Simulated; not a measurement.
Values are calculated unless marked as measured or tabulated.
The lawrencium ion Lr2+, 101 electrons, occupied as [Rn] 5f14 7s1.

Code: a radial shooting solver on a logarithmic mesh with Libxc functionals. Model: scalar-relativistic Kohn-Sham, exchange-only PBE, spin-polarised, spherical densities, finite nucleus; open shells are filled with parallel spins first (spin-orbit coupling, left out, can overturn this in heavy ions); Fermi nuclear charge, rms radius 5.95 fm (estimated from 0.836 A^(1/3) + 0.57 fm).

Energy parts (eV):
part                   energy
total             -1020011.15
kinetic            1268133.43
electron-nucleus  -2644019.97
Hartree             371519.89
exchange            -15644.50

Orbitals (lengths in bohr, moments of r in powers of bohr; r(90%) holds 90 % of the orbital's charge):
orbital  occ.  eigenvalue (eV)  r(90%)       <r^4>
1s up       1        -153764.9  0.0215   1.044e-07
1s down     1        -153764.9  0.0215   1.044e-07
2s up       1        -30099.58  0.0753  0.00001344
2s down     1        -30099.57  0.0753  0.00001344
2p up       3        -23845.90  0.0761  0.00001403
2p down     3        -23845.89  0.0761  0.00001403
3s up       1        -7874.285   0.183   0.0004733
3s down     1        -7874.283   0.183   0.0004733
3p up       3        -6181.055   0.196   0.0006258
3p down     3        -6181.054   0.196   0.0006258
3d up       5        -4962.799   0.186   0.0004930
3d down     5        -4962.798   0.186   0.0004930
4s up       1        -2142.920   0.380    0.009062
4s down     1        -2142.914   0.380    0.009062
4p up       3        -1592.638   0.420     0.01350
4p down     3        -1592.630   0.420     0.01350
4d up       5        -1128.315   0.444     0.01650
4d down     5        -1128.306   0.444     0.01650
4f up       7        -667.8870   0.443     0.01620
4f down     7        -667.8806   0.443     0.01620
5s up       1        -512.6382   0.754      0.1429
5s down     1        -512.6356   0.753      0.1429
5p up       3        -334.4890   0.866      0.2481
5p down     3        -334.4866   0.866      0.2480
5d up       5        -173.1765    1.02      0.4693
5d down     5        -173.1663    1.02      0.4691
6s up       1         -85.8611    1.67       3.417
6s down     1         -85.7899    1.67       3.392
6p up       3         -45.0381    2.18       9.864
6p down     3         -44.8036    2.17       9.584
5f up       7         -26.9182    1.57       3.033
5f down     7         -26.8512    1.56       2.918
7s up       1         -18.1430    4.34       151.9
7s down     0         -17.0439    4.28       145.0
6d up       0         -15.0448    3.83       90.07
6d down     0         -14.2219    3.72       81.01
7p up       0         -11.6767    5.76       471.0

The highest occupied level is 7s up at -18.143 eV. The density falls to 0.001 e/bohr^3 at r = 4.05 bohr.

Run time: the run behind this took 0.49 s on one thread (processor not recorded).
